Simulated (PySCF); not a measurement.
Ga(F)2(OH)(NH3) (F2GaH4NO), SMILES N.[OH][Ga]([F])[F] (of its parts, which are bonded in the computed structure), neutral, multiplicity 1. Geometry optimised at PBE-D3(BJ)/def2-SVP. The structure was generated by enumeration; whether it is a known compound was not checked. The values are those of a single conformer.

Method: PBE-D3(BJ)/def2-SVP run with PySCF.

Harmonic wavenumbers (cm⁻¹): 83, 104, 130, 154, 185, 192, 204, 399, 611, 613, 623, 683, 694, 807, 1136, 1563, 1565, 3385, 3516, 3520, 3759. Rotational constants (GHz): 3.057, 2.958, 2.850; symmetry number 1.

### Question
Work out the zero-point energy and the ideal-gas rigid-rotor harmonic-oscillator thermochemistry at 298.15 K and 1 atm.

### Answer
ZPE = ½ Σ hcν = ½ × 23923 cm⁻¹ = 34.20 kcal/mol. H − E(el) = 40.10 kcal/mol. Entropy in cal/(mol K): translation 40.76, rotation 26.92, vibration 22.51, total 90.19. G − E(el) = 13.21 kcal/mol. Cp = 28.41 cal/(mol K). Modes under 150 cm⁻¹ make the vibrational entropy uncertain.
